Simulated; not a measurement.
The gradient vanishes at this geometry of BiH3.

```xyz
4

Bi     0.0000     0.0000    -0.6177
H      1.4426     0.0000     0.4049
H     -0.7214     1.2494     0.4049
H     -0.7214    -1.2494     0.4049
```
Charge 0, spin multiplicity 1.

Question: Minimum or saddle, according to frozen-core MP2/def2-TZVP with def2 ECPs, restricted?

Answer: Minimum. Vibrational wavenumbers (cm⁻¹): 773, 804, 804, 1905, 1924, 1924. Spin–orbit coupling is left out, which matters for heavy atoms.
